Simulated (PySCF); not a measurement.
Geometries of 2 isomers of CH9GeNSi, from PySCF 2.14.0, PBE0-D3(BJ)/def2-SVP geometry optimisation, gas phase. One conformer each, no zero-point energy, no frequencies.

Question: Which is lower in electronic energy at this level?
A.
```xyz
13
angstrom
N     -1.718    0.785   -0.324
Si    -1.105   -0.836   -0.211
C      0.721   -0.813   -0.637
Ge     1.653    0.726    0.143
H     -1.691    1.279   -1.209
H     -2.546    1.042    0.201
H     -1.799   -1.844   -1.086
H     -1.316   -1.256    1.208
H      0.861   -0.786   -1.730
H      1.196   -1.743   -0.283
H      1.232    0.928    1.611
H      3.179    0.490    0.100
H      1.339    2.004   -0.656
```
B.
```xyz
13
angstrom
N     -1.733    0.765   -0.463
Ge    -1.051   -0.936   -0.282
C      0.880   -0.762   -0.503
Si     1.550    0.832    0.249
H     -1.710    1.145   -1.406
H     -2.669    0.894   -0.089
H     -1.622   -1.971   -1.287
H     -1.406   -1.372    1.153
H      1.129   -0.786   -1.576
H      1.374   -1.633   -0.042
H      1.001    1.051    1.622
H      3.043    0.751    0.361
H      1.222    2.010   -0.608
```

Answer: A. That is `N[SiH2][CH2][GeH3]`, 10.0 kcal/mol below the other.

```
                SMILES         atoms numbered as above       E (Eh)  relative (kcal/mol)  relative (kJ/mol)  dipole (D)
    N[SiH2][CH2][GeH3]  [NH2:1][SiH2:2][CH2:3][GeH3:4]  -2463.87181                  0.0                0.0        1.35
[NH2][GeH2][CH2][SiH3]  [NH2:1][GeH2:2][CH2:3][SiH3:4]  -2463.85594                 10.0               41.7        1.62
```

Of two timed runs behind this (PBE0-D3(BJ)/def2-SVP geometry optimisation; inputs of 13 atoms), the shorter took 65 s of wall time and the longer 2.3 min, on one thread of Arm Neoverse N1 or Arm Neoverse V2. The hosts were shared with other jobs, which can slow a run.
